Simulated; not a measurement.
Species: neutral protactinium. Configuration: [Rn] 5f2 6d1 7s2 (the NIST ground configuration). All-electron calculation, scalar-relativistic Kohn-Sham, PBE, spin-polarised, spherical densities, point nucleus; open shells are filled with parallel spins first (spin-orbit coupling, left out, can overturn this in heavy ions). Program: a radial shooting solver on a logarithmic mesh with Libxc functionals.

Normalised radial functions P(r) = r R(r), r in bohr:

```
   r/bohr * 6s down, o 6d up, + 6d down (the largest magnitude, 0.937, reaches the edge; | marks zero, & curves that meet)
 0.001438                             & *
 0.001997                             &  *
  0.00275                             &  *
 0.003787                             &   *
 0.005215                             &   *
 0.007182                             &  *
  0.00989                             &  *
  0.01373                             &*
  0.01891                            *&
  0.02604                         *   |&
  0.03586                       *     |&
  0.04938                         *   | &
    0.068                             |* &
   0.0944                             |  &   *
     0.13                             | &   *
    0.179                          *o+|
   0.2465                  *     o+   |
   0.3395                         &+  |
   0.4676                             | &         *
   0.6439                             |      &     *
   0.8939                    *        |    &
    1.231  *                      o+  |
    1.695    *           o+           |
    2.334            o+   *           |
    3.215             o+           *  |
    4.427                  &          *
    6.146                       &     *
    8.464                          +o *
    11.66                            +&
```

6s down: eigenvalue -44.883 eV, 5 radial nodes at r = 0.0157, 0.0643, 0.165, 0.365, 0.796 bohr, <r> = 1.51 bohr, 90 % of the charge inside 2.14 bohr. 6d up: eigenvalue -2.683 eV, 3 radial nodes at r = 0.157, 0.422, 1.10 bohr, <r> = 3.26 bohr, 90 % of the charge inside 5.13 bohr. 6d down (empty): eigenvalue -1.877 eV, 3 radial nodes at r = 0.157, 0.422, 1.10 bohr, <r> = 3.48 bohr, 90 % of the charge inside 5.60 bohr.

The run behind this took 0.37 s of wall time on one thread (processor not recorded).
